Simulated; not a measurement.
Valence configurations of Pu3+ (all share [Rn]). Calculated with a radial shooting solver on a logarithmic mesh with Libxc functionals: scalar-relativistic Kohn-Sham, PBE, spin-polarised, spherical densities, point nucleus; open shells are filled with parallel spins first (spin-orbit coupling, left out, can overturn this in heavy ions). Energies are relative to 5f5; eigenvalues in eV for spin up.

| valence | E (eV) | moment (Bohr magnetons) | e(5f) | e(6d) | e(7p) | e(7s) |
|---|---|---|---|---|---|---|
| 5f5 | 0.000 | 5 | -29.493 | - | - | - |
| 5f4.5 6d0.5 | 3.420 | 5 | -31.386 | -24.071 | - | - |
| 5f4 6d1 | 7.381 | 5 | -33.310 | -24.894 | - | - |
| 5f4 7s1 | 8.410 | 5 | -35.196 | - | - | -25.023 |
| 5f4 7p1 | 15.149 | 5 | -36.489 | - | -19.041 | - |
| 5f3 7p2 | 35.166 | 5 | -43.721 | - | -21.168 | - |
| 5f2 6d1 7p2 | 49.442 | 5 | -47.907 | -32.476 | -21.641 | - |
| 5f1.5 6d1.5 7p2 | 57.505 | 5 | -50.013 | -33.331 | -21.861 | - |
| 5f1 6d1.5 7s0.5 7p2 | 68.247 | 5 | -53.186 | -34.786 | -22.456 | -30.641 |
| 5f1 6d1 7s1 7p2 | 70.344 | 5 | -54.240 | -35.380 | -22.832 | -31.139 |

NIST lists [Rn] 5f5 as the ground configuration; this level of theory agrees among the configurations tried. The energies are those of spherical high-spin densities, not of single terms.

Time and hardware: 10 timed runs behind this needed 0.48 to 0.5 s of wall time each (median 0.5 s), on one thread of Arm Neoverse N1. The hosts were shared, so the times are rough.
